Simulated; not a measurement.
H$_{2}$O$_{3}$P, doublet, geometry from GFN2-xTB.

Input for the program:
Input:
```yaml
crystal:
  periodic: [false, false, false]
  atoms:
    - {symbol: O, position_ang: [1.42718126, -0.12789258, 0.47029264]}
    - {symbol: P, position_ang: [0.19930597, 0.02167538, -0.31483825]}
    - {symbol: O, position_ang: [-0.89924470, -1.16220642, 0.03202880]}
    - {symbol: O, position_ang: [-0.64801295, 1.33248530, 0.10149129]}
    - {symbol: H, position_ang: [-0.49333564, -2.02094206, 0.15200511]}
    - {symbol: H, position_ang: [-1.53564298, 1.35672076, -0.25993306]}
basis:
  gaussian:
    orbitals: 6-31G
hamiltonian:
  xc: b3lyp
magnetization: {spin_polarized: true, initial_magnetization: 1}
```

Question: Give the total energy at the level B3LYP/6-31G.

Answer: -568.0290 Eh

Question: What is the computed <S^2> (B3LYP/6-31G)?

Answer: 0.754

Question: What is the computed number of basis functions (B3LYP/6-31G)?

Answer: 44
